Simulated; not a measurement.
The same substitution along the group F, Cl, Br.

Program: an electronic-structure code. Geometries: PBE0-D4/def2-TZVP. ΔE: electronic, gas phase. CBS: MP2 limit from def2 TZ/QZ plus the TZ coupled-cluster correction, frozen cores. This one scheme is used for every species. DFT in def2-TZVPP. For Br outer-core shells are correlated without core-valence functions, which leaves a few kJ/mol of doubt a bond. Scalar relativity is left out up to krypton. One conformer a species, not always the lowest.

| reaction | HF/CBS(def2) (kcal/mol) | ωB97X-V (kcal/mol) | MP2/CBS(def2) (kcal/mol) | ωB97M-V (kcal/mol) |
| --- | --- | --- | --- | --- |
| `OCBF` + `NCN` → `NCNCO` + `BF` | 7.6 | 7.2 | 7.3 | 8.0 |
| `OCBCl` + `NCN` → `NCNCO` + `BCl` | 7.1 | 7.8 | 8.7 | 8.7 |
| `OCBBr` + `NCN` → `NCNCO` + `BBr` | 6.9 | 8.0 | 9.2 | 9.0 |

(1) Give the CCSD(T)/CBS values in the same order. (Best estimate.)

Largest T1 diagnostic: 0.013, for `BF`.

Results:

(1) Computed: 7.7, 8.5, 8.8 kcal/mol.

Wall-clock times of runs on species here: PBE0-D4/def2-TZVP vibrational analysis (6 runs), 2.1 s to 2.4 min each. They ran on 2 threads of Arm Neoverse V1 (where recorded). Some shared hosts; development build.
